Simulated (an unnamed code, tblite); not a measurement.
Removing an electron: Au(CO)I (AuCIO). Total charge 0; singlet. Geometry: PBE0-D4/def2-SVP. The unnamed code, gas phase; energy differences of separate SCF runs; the oxidised species was run as a doublet alone.

Cartesian coordinates in Å:
```
Au -0.0366 0.4890 0.3596
C 0.0782 -1.0605 -0.7797
O 0.1461 -1.9701 -1.4485
I -0.1877 2.5415 1.8686
```

In the def2 sets Au, I take a core potential; there is no spin–orbit coupling. The xTB rows come from tblite. HOMO above LUMO, or a gap near zero within one spin, warns that the state may not be the lowest or that an electron is smeared out.

| level | −HOMO (eV) | vertical IE (eV) | −LUMO (eV) | HOMO–LUMO gap (eV) | remarks |
| --- | --- | --- | --- | --- | --- |
| GFN1-xTB | 10.97 | 14.52 | 8.35 | 2.62 | – |
| GFN2-xTB | 10.63 | 14.11 | 9.19 | 1.44 | – |
| PBE-D4/def2-TZVP | 6.24 | 9.24 | 3.26 | 2.98 | gap within one spin near zero (+1 doublet) |
| r2SCAN-D4/def2-TZVP | 6.47 | 9.28 | 3.13 | 3.34 | – |
| r2SCANh-D4/def2-TZVP | 6.82 | 9.26 | 2.82 | 4.00 | – |
| PBE0-D4/def2-TZVP | 7.18 | 9.22 | 2.42 | 4.76 | – |
| r2SCAN0-D4/def2-TZVP | 7.35 | 9.24 | 2.34 | 5.01 | – |
| BHLYP-D4/def2-TZVP | 7.99 | 9.07 | 1.49 | 6.50 | – |
| CAM-B3LYP-D4/def2-TZVP | 8.33 | 9.22 | 1.41 | 6.92 | – |

Relaxing the oxidised species (PBE0-D4/def2-SVP) changes its energy by -0.02 eV at PBE0-D4/def2-TZVP, so the adiabatic ionisation energy to this nearest minimum is 9.19 eV. At PBE-D4/def2-TZVP that geometry lies 0.00 eV above the vertical one, so it gives no adiabatic value.  Run but left out: LDA (SPW92)/def2-TZVP (charge +1 doublet: an occupied level 0.15 eV above an empty one).  Raw xTB energy differences between charge states are shifted by several eV; the methods need an empirical correction for them.

Run times (inputs of 4 atoms), wall time on Intel Xeon Platinum 8375C: r2SCANh-D4/def2-TZVP single point in the unnamed code (2 runs), 5.5 to 48 s each on 2 threads. The times give a sense of scale. The hosts were shared, and the unnamed code was a development build.
